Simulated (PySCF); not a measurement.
This PySCF input asks for the NMR shieldings of SMILES N(/[H])=[CH]/[GeH2][GeH2][SiH3], CH9Ge2NSi; the geometry comes from GFN2-xTB.

```python
import basis_set_exchange as bse
import numpy as np
from pyscf import gto, dft
from pyscf.prop import nmr

atoms = """
N     3.755791   -0.267283    0.312009
C     2.660619   -0.797690    0.018315
Ge    1.056986    0.065496   -0.781039
Ge   -0.980081    0.068828    0.500890
Si   -3.056405    0.294974   -0.578012
H     3.816380    0.732760    0.110332
H     2.582536   -1.862589    0.234689
H     1.500830    1.459799   -1.196072
H     0.840692   -0.622930   -2.117722
H    -0.773946    1.100810    1.594118
H    -0.925071   -1.195817    1.338794
H    -4.136400   -0.127873    0.312236
H    -3.268178    1.689874   -0.964799
H    -3.074431   -0.538834   -1.780956
"""
names = dict.fromkeys(["N", "C", "Ge", "Si", "H"], "pcSseg-1")
basis = {el: gto.basis.parse(bse.get_basis(n, elements=[el], fmt="nwchem")) for el, n in names.items()}
mol = gto.M(atom=atoms, basis=basis, charge=0, verbose=0)
mf = dft.RKS(mol, xc="PBE0")
mf.grids.level = 2
mf.grids.alignment = dft.numint.BLKSIZE   # the property module wants whole blocks of grid points
mf.conv_tol = 1e-9
mf.kernel()

calc = nmr.RKS(mf)   # GIAO
C = mf.mo_coeff
Co = C[:, mf.mo_occ > 0]
resp = mf.gen_response(singlet=True, hermi=2)
def vind(x):   # induced exchange potential for any number of trial vectors
    d = np.einsum("pi,xij,qj->xpq", C, 2 * x.reshape(-1, C.shape[1], Co.shape[1]), Co, optimize=True)
    return np.einsum("xpq,pi,qj->xij", resp(d - d.transpose(0, 2, 1)), C, Co, optimize=True).ravel()
mo1, _ = nmr.rhf.solve_mo1(calc, with_cphf=vind)
sigma = calc.kernel(mo1)
for i, s in enumerate(sigma):   # ppm
    w = np.linalg.eigvalsh((s + s.T) / 2)
    print("%2d %-2s iso %8.1f  s11 %8.1f  s22 %8.1f  s33 %8.1f" % (i, mol.atom_pure_symbol(i), w.mean(), *w))
```

Question: What does it print?

Answer: 
```
 0 N  iso   -177.3  s11   -627.5  s22   -121.1  s33    216.7
 1 C  iso      2.7  s11   -111.7  s22     -5.8  s33    125.5
 2 Ge iso   1570.4  s11   1438.7  s22   1586.0  s33   1686.6
 3 Ge iso   1731.7  s11   1696.9  s22   1729.5  s33   1768.7
 4 Si iso    456.3  s11    445.7  s22    454.0  s33    469.2
 5 H  iso     18.6  s11      3.9  s22     24.3  s33     27.8
 6 H  iso     22.6  s11     17.4  s22     20.9  s33     29.4
 7 H  iso     28.0  s11     21.7  s22     23.3  s33     39.0
 8 H  iso     27.5  s11     21.0  s22     23.0  s33     38.3
 9 H  iso     28.4  s11     21.2  s22     23.2  s33     40.7
10 H  iso     28.3  s11     21.0  s22     23.3  s33     40.6
11 H  iso     27.9  s11     23.8  s22     25.4  s33     34.5
12 H  iso     28.0  s11     24.0  s22     25.8  s33     34.2
13 H  iso     28.0  s11     23.8  s22     26.4  s33     33.9
```

These numbers come from an equivalent density-fitted implementation of the same equations, which agrees with the script to about 0.01 ppm for H and up to a few tenths of a ppm for heavy atoms, so last digits may differ.

Relativistic effects, spin–orbit coupling among them, are left out; they matter for Ge and for the light atoms bonded to it.

Size and cost of the density-fitted run: 185 basis functions, 77 s wall time on 1 thread of an Arm Neoverse N1, shared host; peak memory 0.79 GiB.
